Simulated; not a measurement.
The gradient vanishes at this geometry of B2H4 (point group D2h).

```xyz
6

B      0.0000     0.0000    -0.7485
B      0.0000     0.0000     0.7485
H      0.0000     0.0000    -1.9258
H      0.0000     0.0000     1.9258
H      1.0326     0.0000     0.0000
H     -1.0326     0.0000     0.0000
```
Charge 0, spin multiplicity 1.

Q: Minimum or saddle, according to PBE/def2-TZVP, restricted?

A: First-order saddle, 1038i cm⁻¹. Vibrational wavenumbers (cm⁻¹): 1038i, 358, 596, 771, 777, 1225 (the lowest ones). The lowest imaginary mode moves mainly H6, H5. Stepping along it and relaxing lowers the energy by 17.5 kcal/mol: the network is kept, and the end is three-dimensional, 7 bonds (2 B with 4 neighbours, 2 H with 2 neighbours) (that point against this one: B–H 1.18/1.35 against 1.18/1.28 Å; sorted bond angles differing by up to 25°; H–B–B–H torsions 105° against 180°), and the point group is then C2v (minimum).
